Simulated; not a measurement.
`CNBF`. Charge 0, multiplicity 1.

```xyz
9

C    -0.859   -0.501    0.586
N     0.420    0.099    0.292
B     0.831    0.580   -0.943
F     2.054    1.113   -1.063
H    -1.407    0.065    1.344
H    -1.462   -0.519   -0.322
H    -0.751   -1.531    0.940
H     1.055    0.162    1.073
H     0.119    0.532   -1.905
```

Task: List the harmonic frequencies (cm⁻¹, unscaled) at PBE0-D4/def2-TZVP. (Best estimate.)

Result: Computed: 172, 219, 277, 500, 665, 905, 999, 1082, 1153, 1154, 1241, 1321, 1458, 1487, 1500, 1586, 2624, 3036, 3089, 3141, 3616.

Task: Is this a minimum?

Result: Yes, all 21 modes are real.

Task: Give the ideal-gas thermochemistry at 298.15 K and 1 bar (rigid rotor, harmonic oscillator; point group Cs, symmetry number 1).

Result: Zero-point energy 186.8 kJ/mol; H(298) − E = 202.3 kJ/mol; entropy 290.9 J/(mol·K), of which translation 160.1, rotation 99.7, vibration 31.2; G(298) − E = 115.6 kJ/mol.

Task: And at 400, 500, 600, 800 and 1000 K?

Result: 
```csv
T (K),H − E (kJ/mol),S (J/mol/K),G − E (kJ/mol)
400,210.7,315.1,84.7
500,220.6,337.0,52.1
600,231.8,357.4,17.3
800,257.6,394.5,-57.9
1000,286.9,427.1,-140.2
```

Task: Rotational constants (cm⁻¹)?

Result: 1.395, 0.1288, 0.1206.

Wall times of runs on this molecule (9 atoms): PBE0-D4/def2-TZVP relaxation, 17 s; PBE0-D4/def2-TZVP vibrational analysis, 1.8 min. They ran on 2 threads of AMD EPYC 7R13. The hosts were shared, so the times are rough. The program was a development build.
